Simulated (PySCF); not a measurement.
Compound: C4H11ClSi2.
SMILES: `C[Si@H]1C[Si@H](CCl)C1`

A PySCF run (density fitting, gas phase, GFN2-xTB geometry) gave HOMO -6.22 eV, LUMO -0.25 eV, dipole 1.72 D.

**Question.** Which of these levels was it?
A. wB97X/MINI
B. OLYP/pcSseg-1
C. wB97X-D/def2-SVPD
D. PBE0/pcseg-1
E. PBE0/pcSseg-1

**Answer.** B. It is OLYP/pcSseg-1. All candidates on this geometry:

| level and settings | kind | basis functions | SCF cycles | E (Eh) | HOMO (eV) | LUMO (eV) | dipole (D) |
| --- | --- | --- | --- | --- | --- | --- | --- |
| OLYP/pcSseg-1, level shift 0.1 Eh | GGA | 195 | 10 | -1198.1234 | -6.22 | -0.25 | 1.72 |
| PBE0/pcseg-1 | global hybrid | 165 | 12 | -1197.5877 | -7.64 | 0.33 | 1.95 |
| PBE0/pcSseg-1 | global hybrid | 195 | 12 | -1197.6049 | -7.62 | 0.46 | 1.86 |
| wB97X-D/def2-SVPD | range-separated hybrid | 243 | 13 | -1197.7736 | -9.42 | 1.86 | 1.84 |
| wB97X/MINI, grid level 1, start guess vsap | range-separated hybrid | 58 | 9 | -1191.5049 | -11.19 | 2.24 | 1.67 |

The nearest other candidate, by the summed differences of HOMO and LUMO, is PBE0/pcseg-1: its HOMO differs by -1.42 eV and its LUMO by +0.58 eV. wB97X-D ran without the empirical dispersion term, which would shift the total energy alone. Cycle counts include a coarse-grid stage where the run had one.

Conformer computed: `[CH3:1][Si@H:2]1[CH2:3][Si@H:4]([CH2:5][Cl:6])[CH2:7]1`: C3–Si4–C5–Cl6 -50°.

Wall time of the runs with 18 atoms in the input: wB97X/MINI indirect spin-spin coupling, 19 s; PBE0/pcseg-1 NMR shielding, 30 s; OLYP/pcSseg-1 NMR shielding, 55 s; PBE0/pcSseg-1 NMR shielding, 88 s; TDDFT wB97X-D/def2-SVPD, 2.5 min. They ran on one thread of Intel Xeon at 2.5 GHz or Intel Xeon at 2.7 GHz. Each time covers all that its run computed. The hosts were shared with other jobs.
